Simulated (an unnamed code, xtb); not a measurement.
Isomers of CH7GeNSi2 in order of energy

4 gas-phase structures of CH7GeNSi2, from a drawn sample of its isomers (lower ones may exist). Each was relaxed with GFN2-xTB; where two conformers were screened, the lower at r2SCAN-D4/def2-SVP//GFN2-xTB is listed:

A. `N#[C][GeH]([SiH3])[SiH3]`, a singlet
B. `N#C[SiH2][GeH2][SiH3]`, a singlet
C. `N#C[Si@@H]([SiH3])[GeH3]`, a singlet
D. `N#[C][GeH2][SiH2][SiH3]`, a singlet

Problem. Make a reasoned guess at their ranking by r2SCAN-D4/def2-SVP//GFN2-xTB single-point energy.

Solution. Calculated order at r2SCAN-D4/def2-SVP//GFN2-xTB: B (0.0), A (12.2), C (13.1), D (24.8) kJ/mol. Less than 1 kcal/mol parts A and C, so the order within that pair means little.

Energies above the lowest of each column, in kJ/mol; the last columns are at r2SCAN-D4/def2-SVP geometries:

```json
{"structure": "B", "GFN2-xTB": "20.6", "HF/STO-3G": "0.5", "r2SCAN-D4/def2-SVP//GFN2-xTB": "0.0", "r2SCAN-D4/def2-SVP": "0.0", "CCSD(T)/def2-SVP + ΔMP2/def2-TZVPP": "0.0"}
{"structure": "A", "GFN2-xTB": "0.0", "HF/STO-3G": "0.0", "r2SCAN-D4/def2-SVP//GFN2-xTB": "12.2", "r2SCAN-D4/def2-SVP": "15.2", "CCSD(T)/def2-SVP + ΔMP2/def2-TZVPP": "9.2"}
{"structure": "C", "GFN2-xTB": "76.1", "HF/STO-3G": "5.8", "r2SCAN-D4/def2-SVP//GFN2-xTB": "13.1", "r2SCAN-D4/def2-SVP": "12.0", "CCSD(T)/def2-SVP + ΔMP2/def2-TZVPP": "15.5"}
{"structure": "D", "GFN2-xTB": "60.1", "HF/STO-3G": "15.0", "r2SCAN-D4/def2-SVP//GFN2-xTB": "24.8", "r2SCAN-D4/def2-SVP": "26.5", "CCSD(T)/def2-SVP + ΔMP2/def2-TZVPP": "24.9"}
```

CCSD(T)/def2-SVP + ΔMP2/def2-TZVPP puts B lowest; GFN2-xTB picks A. Flexible structures stand in one conformer each, not always the lowest. ΔMP2 is the change of the MP2 energy from the smaller to the larger basis.

Over these structures GFN2-xTB departs from r2SCAN-D4/def2-SVP//GFN2-xTB by 22.5 kJ/mol on average once a common shift is removed. The r2SCAN-D4/def2-SVP//GFN2-xTB energy: about 4.5 s on a shared host (unnamed code, xtb 6.7.1).

Hardware used for the timed runs behind this: 2 threads of Intel Xeon at 2.5 GHz (Skylake/Cascade Lake). The machines were shared, and the unnamed code was a development build.
